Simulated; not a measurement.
Problem. All-electron atom: Fr3+ in [Hg] 6p4. All-electron calculation, Dirac Kohn-Sham, BP86, spin-unpolarised, spherical densities, finite nucleus; open shells fill j = l - 1/2 first; Fermi nuclear charge, rms radius 5.6951 fm. Program: a radial shooting solver on a logarithmic mesh with Libxc functionals. Some entries of the table are withheld. Estimate them.

orbital,occ.,eigenvalue (eV),<r^2> (bohr^2),<r> (bohr)
1s1/2,2,-101139.5,0.0003058,0.01480
2s1/2,2,-18507.64,0.004545,0.06148
2p1/2,2,(1),0.003164,0.05010
2p3/2,4,(2),0.004337,0.05966
3s1/2,2,-4585.403,0.02939,0.1599
3p1/2,2,(3),0.02654,(4)
3p3/2,4,(5),0.03276,(6)
3d3/2,4,-3104.776,0.02477,0.1453
3d5/2,6,-2967.200,0.02644,0.1505
4s1/2,2,-1129.971,(7),0.3501
4p1/2,2,-991.4902,0.1391,(8)
4p3/2,4,-824.4855,0.1683,(9)
4d3/2,4,-599.7706,(10),0.3850
4d5/2,6,-568.6955,(11),0.3960
4f5/2,6,-275.0250,0.1838,0.3944
4f7/2,8,-267.4031,0.1891,0.4001
5s1/2,2,-248.0760,0.6301,0.7505
5p1/2,2,-197.1320,0.6994,0.7888
5p3/2,4,-161.2920,0.8528,0.8711
5d3/2,4,-87.5413,1.170,1.013
5d5/2,6,-82.5432,1.246,1.045
6s1/2,2,-54.1755,3.276,1.714
6p1/2,2,-40.6517,4.166,1.929
6p3/2,2,-35.1752,5.105,2.138
7s1/2,0,-18.6932,15.18,3.694
5f5/2,0,-16.3055,5.536,2.128
5f7/2,0,-16.0363,5.761,2.172

Solution. 
(1) 2p1/2 eigenvalue (eV): -17827.15
(2) 2p3/2 eigenvalue (eV): -14917.41
(3) 3p1/2 eigenvalue (eV): -4273.659
(4) 3p1/2 <r> (bohr): 0.1506
(5) 3p3/2 eigenvalue (eV): -3613.475
(6) 3p3/2 <r> (bohr): 0.1679
(7) 4s1/2 <r^2> (bohr^2): 0.1385
(8) 4p1/2 <r> (bohr): 0.3495
(9) 4p3/2 <r> (bohr): 0.3849
(10) 4d3/2 <r^2> (bohr^2): 0.1710
(11) 4d5/2 <r^2> (bohr^2): 0.1806

Timing: the run behind this took 0.13 s of wall time on one thread (processor not recorded).
